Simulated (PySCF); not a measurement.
C4H12F2In2, charge -1, doublet, geometry from GFN2-xTB of the parent state (such geometries of metal compounds can be far from the true shape) (a state made from the parent by changing its charge; the spin is typed, not shown lowest) (all electrons, no relativity) (a gas-phase anion, which may not be bound at this level); PySCF with M062X/STO-3G.

The PySCF input:
```python
from pyscf import gto, scf, dft

mol = gto.M(
    atom='''
In    1.79035788    0.02237024    0.00445759
In   -1.79104064   -0.02226918   -0.00484948
F    -0.02193029    1.43187492   -0.00111570
C     2.17217917    0.03597530    2.19858615
H     1.95626917   -0.96025016    2.57440356
H     1.48250899    0.76045410    2.62248866
H     3.20046094    0.31195109    2.41309756
C     2.17228352    0.01943389   -2.18983327
H     1.94302895   -0.97601828   -2.55982747
H     3.20421780    0.28028559   -2.40597769
H     1.49241008    0.75052734   -2.61828776
F     0.02157784   -1.43220082    0.00920110
C    -2.18397956   -0.02045152    2.18739551
H    -3.20134597   -0.33560686    2.40053689
H    -2.01096435    0.98841742    2.55161055
H    -1.46755351   -0.71068089    2.62405194
C    -2.15680620   -0.03527045   -2.20189864
H    -1.45667753   -0.75230007   -2.62148869
H    -1.94713002    0.96368677   -2.57416410
H    -3.18065827   -0.32060784   -2.42550740
''',
    basis='sto-3g',
    charge=-1,
    spin=1,
    verbose=5,
)

mf = dft.ROKS(mol)
mf.xc = 'm062x'
mf.kernel()
```

What the program printed (banner, timings and long lists left out):

```
PySCF version 2.14.0

[INPUT] verbose = 5
[INPUT] max_memory = 4000
[INPUT] num. atoms = 20
[INPUT] num. electrons = 153
[INPUT] charge = -1
[INPUT] spin (= nelec alpha-beta = 2S) = 1
[INPUT] symmetry False subgroup None
[INPUT] Mole.unit = angstrom
[INPUT] Symbol           X                Y                Z      unit          X                Y                Z       unit  Magmom
[...]
[INPUT] ---------------- BASIS SET ----------------
[INPUT] l, kappa, [nprim/nctr], expnt,             c_1 c_2 ...
[INPUT] H
[...]
                                0.62391373        0.53532814
                                0.1688554         0.44463454
[INPUT] C
[...]
                                13.045096         0.53532814
                                3.5305122         0.44463454
[...]
                                0.6834831         0.39951283
                                0.2222899         0.70011547
[...]
                                0.6834831         0.60768372
                                0.2222899         0.39195739
[INPUT] In
[...]
                                939.5770707       0.5353281423
                                254.2862231       0.4446345422
[...]
                                105.1120716       0.3995128261
                                34.18570799       0.7001154689
[...]
                                17.07428044       0.2175436044
                                6.587788204       0.9166769611
[...]
                                1.965878882       0.0576109534
                                0.8653847237      1.115578745
[...]
                                0.3052530187      -0.1972567438
                                0.1348356264      1.375495512
[...]
                                105.1120716       0.6076837186
                                34.18570799       0.3919573931
[...]
                                17.07428044       0.5777664691
                                6.587788204       0.4846460366
[...]
                                1.965878882       0.5852047641
                                0.8653847237      0.543944204
[...]
                                0.3052530187      0.629032369
                                0.1348356264      0.6662832743
[...]
                                17.07428044       0.6555473627
                                6.587788204       0.286573259
[...]
                                1.965878882       0.6686785577
                                0.8653847237      0.3052468245
[INPUT] F
[...]
                                30.360812         0.53532814
                                8.2168207         0.44463454
[...]
                                1.5022812         0.39951283
                                0.4885885         0.70011547
[...]
                                1.5022812         0.60768372
                                0.4885885         0.39195739

nuclear repulsion = 1559.5454645627
number of shells = 52
number of NR pGTOs = 288
number of NR cGTOs = 96
basis = sto-3g
ecp = {}

******** <class 'pyscf.dft.roks.ROKS'> ********
method = ROKS
initial guess = minao
damping factor = 0
level_shift factor = 0
DIIS = <class 'pyscf.scf.diis.CDIIS'>
diis_start_cycle = 1
diis_space = 8
diis_damp = 0
SCF conv_tol = 1e-09
SCF conv_tol_grad = None
SCF max_cycles = 50
direct_scf = True
direct_scf_tol = 1e-13
num. doubly occ = 76  num. singly occ = 1
XC library pyscf.dft.libxc version 7.1.2
    S. Lehtola, C. Steigemann, M. J. T. Oliveira, and M. A. L. Marques,  SoftwareX 7, 1–5 (2018)
XC functionals = m062x
    Y. Zhao and D. G. Truhlar,  Theor. Chem. Acc. 120, 215 (2008)
    Y. Zhao and D. G. Truhlar,  Theor. Chem. Acc. 120, 215 (2008)
radial grids:
    Treutler-Ahlrichs [JCP 102, 346 (1995); DOI:10.1063/1.469408] (M4) radial grids

becke partition: Becke, JCP 88, 2547 (1988); DOI:10.1063/1.454033
pruning grids: <function nwchem_prune>
grids dens level: 3
symmetrized grids: False
atomic radii adjust function: <function treutler_atomic_radii_adjust>
small_rho_cutoff = 0
Set gradient conv threshold to 3.16228e-05
atom In rad-grids = 95, ang-grids = [ 50  50  50  50  50  50  50  50  50  50  50  50  50  50  50  50  50  50
  50  50  50  50  50  50  50  50  50  50  50  50  86  86  86  86  86  86
  86  86  86  86  86  86  86  86  86  86 350 350 350 350 350 350 350 350
 350 350 350 434 434 434 434 434 434 434 434 434 434 434 434 434 434 434
 434 434 434 434 434 434 434 350 350 350 350 350 350 350 350 350 350 350
 350 350 350 350 350]
atom F rad-grids = 75, ang-grids = [ 50  50  50  50  50  50  50  50  50  50  50  50  50  50  50  50  50  50
  50  50  50  50  86  86  86  86  86  86  86  86  86 266 266 266 266 266
 266 302 302 302 302 302 302 302 302 302 302 302 302 302 302 302 302 302
 302 302 266 266 266 266 266 266 266 266 266 266 266 266 266 266 266 266
 266 266 266]
atom C rad-grids = 75, ang-grids = [ 50  50  50  50  50  50  50  50  50  50  50  50  50  50  50  50  50  50
  50  50  50  50  86  86  86  86  86  86  86  86  86  86 266 266 266 266
 266 266 302 302 302 302 302 302 302 302 302 302 302 302 302 302 302 302
 302 302 302 302 266 266 266 266 266 266 266 266 266 266 266 266 266 266
 266 266 266]
atom H rad-grids = 50, ang-grids = [ 50  50  50  50  50  50  50  50  50  50  50  50  50  50  50  86  86  86
  86 266 266 266 266 266 302 302 302 302 302 302 302 302 302 302 302 302
 302 266 266 266 266 266 266 266 266 266 266 266 266 266]
tot_boxes 4522, boxes in each direction [17 12 15]
Padding 0 grids
tot grids = 246440
nelec by numeric integration = [74.66050775 74.66050775]
E1 = -19159.41836141856  E2 = 5906.105019671889  Ecoul = 6262.124721948902  Exc = -356.01970227701344
init E= -11693.767877184
cond(S) = 10.192064059359625
[...]
                  Roothaan           | alpha              | beta
  Highest 2-occ = -0.725713370669782 | -0.725713370669764 | -0.725713370669764
  Lowest 0-occ =  -0.496683695821939 | -0.496683695821931 | -0.496683695821931
[...]
 -1.35676207e+02 -1.35676198e+02 -2.60557177e+01 -2.60548581e+01
 -2.46039384e+01 -2.46036946e+01 -2.33872907e+01 -2.33868483e+01
 -2.33861176e+01 -2.33860624e+01 -2.33852052e+01 -2.33850374e+01
 -1.56682516e+01 -1.56682362e+01 -1.56681741e+01 -1.56681574e+01
 -1.56664424e+01 -1.56664328e+01 -1.56656972e+01 -1.56656766e+01
 -1.56645290e+01 -1.56645114e+01 -1.01443687e+01 -1.01443458e+01
 -1.01441450e+01 -1.01441030e+01 -3.51983073e+00 -3.51969241e+00
 -2.44441822e+00 -2.44437467e+00 -2.43957820e+00 -2.43950255e+00
 -2.43816414e+00 -2.43810265e+00 -9.08207267e-01 -8.98564006e-01
 -5.50304032e-01 -5.48838050e-01 -5.47037902e-01 -5.45218451e-01
 -2.58111387e-01 -2.57974205e-01 -2.54752368e-01 -2.54409718e-01
 -2.52457796e-01 -2.52286019e-01 -2.51950912e-01 -2.51815086e-01
 -1.71559224e-01 -1.65385183e-01 -1.47398315e-01 -1.47046084e-01
 -1.42985434e-01 -1.37174375e-01 -1.36363486e-01 -1.36134511e-01
 -1.34957338e-01 -1.27116560e-01 -1.26881634e-01 -1.25109780e-01
 -8.93720357e-02 -6.93483908e-02 -6.03987737e-02 -5.11706139e-02
 -4.56416363e-02 -3.30207941e-02 -2.86482547e-02 -2.13177463e-02
  3.12393485e-01  3.65660936e-01  3.68743841e-01  4.21660444e-01
  4.29672815e-01  5.34379439e-01  6.37052148e-01  6.64639437e-01
  7.28308107e-01  7.28390827e-01  7.28848900e-01  7.31682962e-01
  7.32869160e-01  7.33710221e-01  7.36192822e-01  7.36436972e-01
  7.37599168e-01  7.40944003e-01  7.44578601e-01  7.47722355e-01]
nelec by numeric integration = [77.00002842 76.00002554]
E1 = -19376.7770572307  E2 = 6092.692713665025  Ecoul = 6454.160797442923  Exc = -361.46808377789756
cycle= 31 E= -11724.538879003  delta_E= -6.29e-09  |g|= 1.95e-05  |ddm|= 0.000616
[...]
                  Roothaan           | alpha              | beta
  Highest 2-occ = -0.0213149996529131 | -0.0232635730623679 | -0.0193649817442031
  Lowest 0-occ =    0.36566092205697 |   0.35780791914303 |  0.373514345325613
  1-occ =          0.312395396813041 |  0.239113847721666 |  0.385676703709252
  Roothaan mo_energy =
[-9.80081442e+02 -9.80081418e+02 -1.42957943e+02 -1.42957682e+02
 -1.35676421e+02 -1.35676397e+02 -1.35676313e+02 -1.35676291e+02
 -1.35676213e+02 -1.35676188e+02 -2.60557163e+01 -2.60548562e+01
 -2.46039253e+01 -2.46036841e+01 -2.33872894e+01 -2.33868463e+01
 -2.33861206e+01 -2.33860563e+01 -2.33852045e+01 -2.33850346e+01
 -1.56682584e+01 -1.56682262e+01 -1.56681809e+01 -1.56681475e+01
 -1.56664489e+01 -1.56664228e+01 -1.56657036e+01 -1.56656668e+01
 -1.56645354e+01 -1.56645016e+01 -1.01443699e+01 -1.01443396e+01
 -1.01441511e+01 -1.01440918e+01 -3.51983319e+00 -3.51968823e+00
 -2.44442489e+00 -2.44436627e+00 -2.43958527e+00 -2.43949441e+00
 -2.43816943e+00 -2.43809516e+00 -9.08200532e-01 -8.98557169e-01
 -5.50303345e-01 -5.48836809e-01 -5.47037172e-01 -5.45217264e-01
 -2.58111050e-01 -2.57973812e-01 -2.54751194e-01 -2.54408809e-01
 -2.52459231e-01 -2.52282622e-01 -2.51952994e-01 -2.51810349e-01
 -1.71557536e-01 -1.65384038e-01 -1.47396023e-01 -1.47043652e-01
 -1.42984295e-01 -1.37173416e-01 -1.36366026e-01 -1.36129814e-01
 -1.34956665e-01 -1.27117520e-01 -1.26878912e-01 -1.25107974e-01
 -8.93686507e-02 -6.93438668e-02 -6.03979442e-02 -5.11679350e-02
 -4.56345339e-02 -3.30141373e-02 -2.86437103e-02 -2.13149997e-02
  3.12395397e-01  3.65660922e-01  3.68742437e-01  4.21661999e-01
  4.29676207e-01  5.34382074e-01  6.37053168e-01  6.64640289e-01
  7.28308944e-01  7.28391485e-01  7.28851224e-01  7.31683801e-01
  7.32869027e-01  7.33711665e-01  7.36194041e-01  7.36437912e-01
  7.37599328e-01  7.40945133e-01  7.44579675e-01  7.47723918e-01]
nelec by numeric integration = [77.00002842 76.00002554]
E1 = -19376.777102417334  E2 = 6092.692758851245  Ecoul = 6454.160832510957  Exc = -361.46807365971165
cycle= 32 E= -11724.5388790034  delta_E= -4.13e-10  |g|= 1.48e-05  |ddm|= 0.000189
[...]
                  Roothaan           | alpha              | beta
  Highest 2-occ = -0.0213153431497155 | -0.0232646435299416 |  -0.01936604258296
  Lowest 0-occ =   0.365660844553339 |  0.357807763074858 |  0.373513925838583
  1-occ =          0.312395161588121 |  0.239113846330538 |  0.385676476923982
  Roothaan mo_energy =
[-9.80081431e+02 -9.80081428e+02 -1.42957943e+02 -1.42957682e+02
 -1.35676415e+02 -1.35676403e+02 -1.35676304e+02 -1.35676300e+02
 -1.35676203e+02 -1.35676198e+02 -2.60557159e+01 -2.60548564e+01
 -2.46039293e+01 -2.46036836e+01 -2.33872889e+01 -2.33868466e+01
 -2.33861151e+01 -2.33860615e+01 -2.33852032e+01 -2.33850357e+01
 -1.56682481e+01 -1.56682362e+01 -1.56681706e+01 -1.56681575e+01
 -1.56664389e+01 -1.56664326e+01 -1.56656934e+01 -1.56656769e+01
 -1.56645253e+01 -1.56645115e+01 -1.01443668e+01 -1.01443422e+01
 -1.01441459e+01 -1.01440974e+01 -3.51982921e+00 -3.51969195e+00
 -2.44441665e+00 -2.44437428e+00 -2.43957543e+00 -2.43950397e+00
 -2.43816183e+00 -2.43810252e+00 -9.08201438e-01 -8.98558082e-01
 -5.50303113e-01 -5.48836974e-01 -5.47036984e-01 -5.45217410e-01
 -2.58110857e-01 -2.57973708e-01 -2.54751262e-01 -2.54408978e-01
 -2.52457464e-01 -2.52284097e-01 -2.51950739e-01 -2.51812768e-01
 -1.71557567e-01 -1.65384061e-01 -1.47395980e-01 -1.47044015e-01
 -1.42984165e-01 -1.37173419e-01 -1.36361998e-01 -1.36133623e-01
 -1.34956524e-01 -1.27115161e-01 -1.26881024e-01 -1.25108087e-01
 -8.93690114e-02 -6.93444801e-02 -6.03979032e-02 -5.11681873e-02
 -4.56354931e-02 -3.30149134e-02 -2.86442551e-02 -2.13153431e-02
  3.12395162e-01  3.65660845e-01  3.68742952e-01  4.21661820e-01
  4.29675975e-01  5.34381823e-01  6.37053249e-01  6.64640304e-01
  7.28309456e-01  7.28391791e-01  7.28850319e-01  7.31683776e-01
  7.32869582e-01  7.33711628e-01  7.36193801e-01  7.36437847e-01
  7.37599417e-01  7.40945205e-01  7.44579726e-01  7.47723869e-01]
nelec by numeric integration = [77.00002842 76.00002554]
E1 = -19376.77709544943  E2 = 6092.692751883222  Ecoul = 6454.160827049189  Exc = -361.46807516596743
Extra cycle  E= -11724.5388790035  delta_E= -1.18e-10  |g|= 9.99e-06  |ddm|= 6.47e-05
converged SCF energy = -11724.5388790035
```
